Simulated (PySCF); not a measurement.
Parent: `[BH2:1][N:2]([CH3:3])[CH3:4]`, C2H8BN.

Theory: PBE0-D3(BJ)/def2-SVP geometry optimisation, gas phase (PySCF). One conformer each, not checked by frequencies here.

```
coordinate of the parent    value
                   B1–N2  1.391 Å
                   N2–C3  1.445 Å
                   N2–C4  1.444 Å
                B1–N2–C3   123.2°
                B1–N2–C4   123.2°
                C3–N2–C4   113.6°
```

Task: How does the shared frame change in `[CH3:1][CH:2]([CH3:3])[O:4][BH:5][N:6]([CH3:7])[CH3:8]` with C1–C2–O4–B5 -96°, C2–O4–B5–N6 176°, C5H14BNO? Atoms pair as B1 = B5, N2 = N6, C3 = C7, C4 = C8 (parent first).

Result: 
```csv
parent,relative,value in the relative,change
B1–N2,B5–N6,1.407 Å,+0.016
N2–C3,N6–C7,1.437 Å,-0.008
N2–C4,N6–C8,1.440 Å,-0.004
B1–N2–C3,B5–N6–C7,122.5°,-0.7
B1–N2–C4,B5–N6–C8,122.4°,-0.8
C3–N2–C4,C7–N6–C8,115.0°,+1.4
```

Of the parent's bonds, B1–N2 changes most (+0.016 Å). Bonds of the relative outside the shared frame: C1–C2 1.518, C2–C3 1.517, C2–O4 1.415, O4–B5 1.364 Å. Point group C2v → C1.

Of two timed runs behind this (PBE0-D3(BJ)/def2-SVP geometry optimisation; inputs of 12 to 22 atoms), the shorter needed 18 s of wall time and the longer 2.4 min, on one thread of Arm Neoverse V1 or Intel Xeon at 2.7 GHz. The hosts were shared with other jobs, which can slow a run.
